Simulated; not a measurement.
`OCSP` + `CCN[SiH3]` → `CCN([SiH3])P` + `OCS`  (ligand exchange at a P–S bond)

Gas-phase electronic energies from the program, PBE0-D4/def2-TZVP geometries. CCSD(T)/CBS is the MP2 limit (def2-TZVPP, def2-QZVPP) plus CCSD(T) − MP2 in def2-TZVPP, frozen cores. DFT in def2-TZVPP. B3LYP here is the variant with VWN-RPA as its local correlation; programs differ in this. One conformer a species, not always the lowest.

| level | ΔE (kJ/mol) | difference from CCSD(T)/CBS |
| --- | --- | --- |
| PBE-D4 | 40.8 | 12.3 |
| r2SCAN-D4 | 39.1 | 10.6 |
| PBE0-D4 | 36.1 | 7.6 |
| B3LYP-D4 | 30.7 | 2.2 |
| ωB97X-V | 27.2 | -1.3 |
| ωB97M-V | 28.0 | -0.5 |
| B2PLYP | 32.2 | 3.7 |
| PBE0 | 40.2 | 11.7 |
| HF/def2-TZVPP | 26.9 | -1.6 |
| SCS-MP2/def2-TZVPP | 22.6 | -5.9 |
| CCSD/def2-TZVPP | 23.3 | -5.2 |
| CCSD(T)/def2-TZVPP | 24.5 | -4.0 |
| MP2/def2-QZVPP | 26.7 | -1.8 |
| SCS-MP2/def2-QZVPP | 24.8 | -3.7 |
| HF/CBS(def2) | 25.8 | -2.7 |
| MP2/CBS(def2) | 28.8 | 0.3 |
| CCSD(T)/CBS | 28.5 | 0 |

Largest T1 diagnostic among the species: 0.013.

From PBE to PBE0 (25 % exact exchange), in def2-TZVPP and without D4, ΔE moves by −5.1 kJ/mol. The D4 term adds −7.1 kJ/mol with B3LYP and −4.0 kJ/mol with PBE0; it sums over pairs of atoms, weighted by their polarisabilities, and B3LYP, whose exchange is more repulsive, gets the larger term.

CCSD(T)/CBS has its own doubt, a few kJ/mol and more with outer-core shells, so smaller differences from it don't rank the levels.

Wall times of runs on species here (7 to 15 atoms): PBE-D4/def2-TZVPP single point (4 runs), 1.1 to 12 s each on 2 to 4 threads, plus one NVIDIA H100 GPU for one of the runs; PBE0-D4/def2-TZVP vibrational analysis (3 runs), 35 s to 5 min each on 2 to 4 threads. They ran on various AMD EPYC and Intel Xeon processors. The hosts and some GPUs were shared with other jobs. The program was a development build.
